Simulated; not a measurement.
Start from `F[CH](F)[GeH3]` and change one atom or group to get `FC(F)I`.

PBE0-D4/def2-TZVP geometries, multiplicity 1.

Elements past krypton have def2 core potentials. Scalar relativity is left out up to krypton.

```csv
property,`F[CH](F)[GeH3]`
HOMO–LUMO gap (PBE/def2-TZVPP) / eV,6.85
HOMO–LUMO gap (B3LYP/def2-TZVPP) / eV,8.68
LUMO energy (PBE0/def2-TZVPP) / eV,0.64
size of the dipole moment (PBE/def2-TZVPP) / D,1.62
size of the dipole moment (ωB97M-V/def2-TZVPP) / D,1.87
HOMO energy (PBE0/def2-TZVPP) / eV,-8.52
```

(1) Give the same properties after the change, and the shifts. (An estimate is asked.)

Answers

(1) The program gave:
| property | `FC(F)I` | shift |
| --- | --- | --- |
| HOMO–LUMO gap (PBE/def2-TZVPP) / eV | 4.46 | -2.39 |
| HOMO–LUMO gap (B3LYP/def2-TZVPP) / eV | 6.04 | -2.64 |
| LUMO energy (PBE0/def2-TZVPP) / eV | -1.41 | -2.05 |
| size of the dipole moment (PBE/def2-TZVPP) / D | 1.19 | -0.43 |
| size of the dipole moment (ωB97M-V/def2-TZVPP) / D | 1.28 | -0.59 |
| HOMO energy (PBE0/def2-TZVPP) / eV | -7.97 | 0.55 |

With PBE0 the HOMO rises by 0.55 eV and the LUMO falls by 2.05 eV, so the gap narrows by about 2.60 eV. PBE moves the HOMO by 0.27 eV and ωB97M-V by 0.63 eV. The zero-point energy changes by -60.1 kJ/mol with -9 modes. Dipoles are sizes alone; their direction can turn.

B3LYP here is the variant with VWN-RPA as its local correlation; programs differ in this.

Spin–orbit coupling is left out; it splits and shifts lone-pair levels of the heavy atoms by tenths of an eV.

Positive LUMOs are unbound, so they and the gaps depend on the basis.

Wall times of runs on species here (5 to 8 atoms): PBE0-D4/def2-TZVPP single point (2 runs), 1.7 to 3.8 s each; B97M-V/def2-TZVPP single point (2 runs), 4.2 to 12 s each; wB97M-V/def2-TZVPP single point (2 runs), 5.5 to 13 s each; PBE0-D4/def2-TZVP relaxation (2 runs), 15 to 28 s each; PBE0-D4/def2-TZVP vibrational analysis (2 runs), 48 s to 2.2 min each. They ran on 2 threads of Arm Neoverse V1 (where recorded). Some hosts were shared with other jobs. The program was a development build.
